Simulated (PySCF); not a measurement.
## Simulated characterisation data

Isolated molecule, fast rotation and ring inversion assumed for equivalent nuclei, one conformer, no relativistic terms. Geometry: GFN2-xTB; shielding tensors at PBE0/pcSseg-1 (GIAO); PySCF.

Referencing at the same level of theory: ¹H and ¹³C against TMS. Splittings of carbon signals by F and P are missing where no couplings were computed. Where no couplings were computed, multiplicities follow the n + 1 count of equivalent neighbours, and m marks all less simple cases (inequivalent or close neighbours, rings, F or P nearby). Shifts are as computed. Against solution values, carbons near 30 ppm lie about +3 ppm off and those near 130 ppm about +5 ppm. Of 1211 compounds with measured shifts, 218 miss one by over three times the rms of a fit or turn the order of signals round; such compounds aren't used in these exercises. OH and NH positions are gas-phase values without hydrogen bonding to other molecules.

**1.** `InChI=1S/C5H11N2PSi/c6-3-5-1-2-9(8)7-4-5/h5,7,9H,1-2,4,8H2/t5-,9-/m0/s1`. ¹H NMR (400 MHz, computed): δ 5.46 (m, 1H), 3.36 (m, 1H), 3.30 (m, 1H), 2.48 (m, 1H), 2.25 (m, 1H), 2.08 (m, 1H), 1.05 (m, 1H), 0.85 (m, 2H), 0.68 (m, 1H), 0.43 (br s, 1H). ¹³C{¹H} NMR (computed): δ 125.9 (C), 49.9 (CH2), 32.0 (CH), 31.1 (CH2), 14.0 (CH2).

**2.** SMILES C[SiH](C)n1cpcn1, C4H9N2PSi. ¹H NMR (400 MHz, computed): δ 9.10 (m, 1H), 9.03 (m, 1H), 5.46 (sept, 1H), 0.53 (d, 6H). ¹³C{¹H} NMR (computed): δ 170.3, 170.3, -0.6.

Of two timed runs behind this (PBE0/pcSseg-1 NMR shielding; inputs of 17 to 20 atoms), the shorter took 31 s of wall time and the longer 84 s, on one thread of Arm Neoverse N1 or Intel Xeon Platinum 8488C. The hosts were shared, so the times are rough.
